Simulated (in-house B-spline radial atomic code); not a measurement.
RPA and G0W0 on CAM-B3LYP: Es VII (Es6+)

Configuration [Rn] 5f7, highest spin, mean-field start CAM-B3LYP. Computed with a B-spline radial code for spherical atoms: all electrons, scalar-relativistic (spin-free one-electron X2C), finite nucleus, each spin shell either full or empty, empty states to l = 9 with an (l + 1/2)⁻⁴ tail; G0W0 by contour deformation at full frequency.

Without the two-electron picture change, the correlation of inner shells comes somewhat too large for so heavy an element.

Command:
```bash
python run_gw.py task.json out
```
Settings (radii: box in bohr, nucleus in fm):
```
Z                        99
electrons                93
configuration            [Rn] 5f7
hamiltonian              x2c
method                   camb3lyp
lmax                     9
rms_radius               5.85048
spin_polarised           True
box_radius               9.29
intervals                66
```

Time taken, with all properties: 11 s on 1 thread of Arm Neoverse V1, with other jobs on the host.

Energies (hartree):

```json
{"term": "mean-field total", "value": "-33835.05374"}
{"term": "Hartree-Fock functional on these orbitals", "value": "-33824.02230"}
{"term": "direct second order", "value": "-9.7338"}
{"term": "second-order exchange", "value": "2.4009"}
{"term": "SOSEX correction", "value": "2.2811"}
```

**Question.** What is the RPA correlation energy, and what remains with SOSEX?

**Answer.** RPA gives -8.6876 hartree (-2.54 eV per electron); RPA + SOSEX gives -6.4065, and the second-order doubles -7.3329 hartree (no singles). SOSEX takes back 26 % of the RPA value.

Quasi-particle levels (eV):

| level | occupied | mean field | Σx - vxc | Σc | QP weight | G0W0 |
| --- | --- | --- | --- | --- | --- | --- |
| 5f up | yes | -92.67 | -6.63 | ? | ? | ? |
| 6p down | yes | -99.87 | -3.01 | -1.41 | 0.958 | -104.29 |
| 6p up | yes | -102.95 | -4.65 | -0.07 | 0.897 | -107.66 |
| 5f down | no | -78.62 | 10.56 | -6.13 | 0.952 | -74.18 |

G0W0 = mean field + (Σx - vxc) + Σc, with Σc (partial-wave tail included) taken at the quasi-particle energy. Only the outer levels were computed. Levels of low weight are left out.

**Question.** Where does G0W0 put 5f up?

**Answer.** At -98.70 eV, with Σc = 0.60 eV and a quasi-particle weight of 0.950. The tabulated removal energy is 97 ± 2 eV (NIST, tabulated theory); the calculation leaves out spin-orbit coupling, Breit and QED terms, and what these don't explain is the method's own error.
